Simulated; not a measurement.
Values are calculated unless marked as measured or tabulated.
Kinetic energies: the exact non-interacting value of the Kohn-Sham orbitals and orbital-free approximations, in hartree. Species: Be2+ [He]; Rg [Rn] 5f14 6d10 7s1; Rn85+ 1s1; Ag [Kr] 4d10 5s1. Level of theory: non-relativistic Kohn-Sham, PBE, spin-polarised, spherical densities, point nucleus (a radial shooting solver on a logarithmic mesh with Libxc functionals). Every spin shell is full or empty, so the densities are truly spherical. Functionals are evaluated on that one density, not self-consistently.

functional         Be2+       Rg    Rn85+       Ag
exact           13.5758  40074.9  3697.44  5197.38
Thomas-Fermi     12.295    38415   3393.6   4917.5
von Weizsacker   13.576    12700   3697.4   2204.0
TF + vW/9        13.804    39826   3804.4   5162.4
TF + vW/5        15.011    40955   4133.1   5358.3
LC94             13.747    40092   3785.2   5201.3
revAPBEK         13.852    40143   3812.3   5213.9
Perdew 92        13.807    39829   3805.2   5162.8
Thakkar          13.781    39731   3792.2   5169.2
LKT              21.874    45717   6019.6   6218.7
PG1              20.859    44459   5749.7   6000.6

Run times: 4 timed runs behind this took 0.08 to 0.54 s of wall time each, on one thread (processor not recorded).
